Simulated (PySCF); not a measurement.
## $^{29}$Si chemical shifts

In vacuum, non-relativistic, single conformer, rapidly exchanging positions averaged. GIAO PBE0/pcSseg-1 shieldings; GFN2-xTB structure; PySCF.

Shieldings were converted by a linear fit to measured shifts: $^{29}$Si (scatter 8.9 ppm rms, 25.8 ppm with the 6 outliers that the fit left out vs TMS, solution or neat liquid). Occasional misses reach two or three times the rms, and more in compound classes unlike the fitted ones.

(1) Give the $^{29}$Si shifts of `CO[C@@H]1O[SiH2]OC[C@H]1Cl`, `N[SiH2]O[SiH2]N([SiH3])C[SiH3]`, `CO[C@@H]1[C@H](Cl)[C@@H]1O[SiH2]O`, `CO[Si@H](C)O[SiH2]P`.

(2) Match the shifts -2.6, -37.0, -48.1, -66.3 ppm to `C#C[SiH2]SCCC`, `C[Si@@H]1CC=CSC1`, `O=Cc1coc(CC[SiH3])n1`, `CO[C@@H]1CO[Si@H](CCl)O1`.

Results:

(1) 
```
                                                  compound                                       environment  δ (ppm)
                                CO[C@@H]1O[SiH2]OC[C@H]1Cl  silicon bonded to 2 O, 2 H, in a 6-membered ring    -35.2
[NH2:1][SiH2:2][O:3][SiH2:4][N:5]([SiH3:6])[CH2:7][SiH3:8]                  Si4: silicon bonded to N, O, 2 H    -38.6
[NH2:1][SiH2:2][O:3][SiH2:4][N:5]([SiH3:6])[CH2:7][SiH3:8]                  Si2: silicon bonded to N, O, 2 H    -43.9
[NH2:1][SiH2:2][O:3][SiH2:4][N:5]([SiH3:6])[CH2:7][SiH3:8]                     Si6: silicon bonded to N, 3 H    -55.1
[NH2:1][SiH2:2][O:3][SiH2:4][N:5]([SiH3:6])[CH2:7][SiH3:8]                     Si8: silicon bonded to C, 3 H    -77.2
                         CO[C@@H]1[C@H](Cl)[C@@H]1O[SiH2]O                        silicon bonded to 2 O, 2 H    -30.7
         [CH3:1][O:2][Si@H:3]([CH3:4])[O:5][SiH2:6][PH2:7]                  Si6: silicon bonded to O, P, 2 H    -24.8
         [CH3:1][O:2][Si@H:3]([CH3:4])[O:5][SiH2:6][PH2:7]                  Si3: silicon bonded to C, 2 O, H    -25.8
```

(2) -2.6: CO[C@@H]1CO[Si@H](CCl)O1 (silicon bonded to C, 2 O, H, in a 5-membered ring); -37.0: C[Si@@H]1CC=CSC1 (silicon bonded to 3 C, H, in a 6-membered ring); -48.1: C#C[SiH2]SCCC (silicon bonded to C, S, 2 H); -66.3: O=Cc1coc(CC[SiH3])n1 (silicon bonded to C, 3 H).

Run times: 8 timed runs behind this (PBE0/pcSseg-1 NMR shielding; inputs of 17 to 22 atoms) took 37 to 89 s of wall time each (median 54 s), on one thread of various Arm Neoverse and Intel Xeon processors (where recorded). Some hosts were shared, so the times are rough.
